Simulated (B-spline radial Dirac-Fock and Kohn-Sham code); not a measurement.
## Elastic scattering of 70.4 eV electrons by the Ra atom

These are calculated numbers from a radial B-spline solver; the model is relativistic (Dirac) partial waves in the static field of the Dirac-Fock atom with Furness-McCarthy exchange, without polarisation or absorption potentials. Below a few hundred eV the neglected polarisation potential matters, most of all at small angles.

```csv
θ (°),dσ/dΩ (a₀²/sr),Sherman function
0,237,0.000
10,102,0.003
20,10.7,-0.018
30,1.40,-0.206
40,2.84,0.014
50,2.36,0.142
60,0.991,0.372
70,0.669,0.271
80,1.04,-0.072
90,1.13,-0.227
100,1.12,-0.257
110,1.66,-0.108
120,2.29,-0.009
130,1.84,0.046
140,0.492,0.149
150,0.334,-0.064
160,2.94,-0.035
170,6.92,-0.014
180,8.85,0.000
```

**Question.** What integrated cross sections go with this distribution?

**Answer.** The total elastic cross section is 46.2 a₀², the first transport cross section 20.4 a₀² and the second, weighted with (3/2) sin²θ, 18.7 a₀². The mean deflection is ⟨1 − cos θ⟩ = 0.443, and 22 % of the collisions scatter beyond 90°.

On this grid of angles the cross section has minima near 30°, 70°, 100°, 150°, from interference among the few low partial waves with large phase shifts.
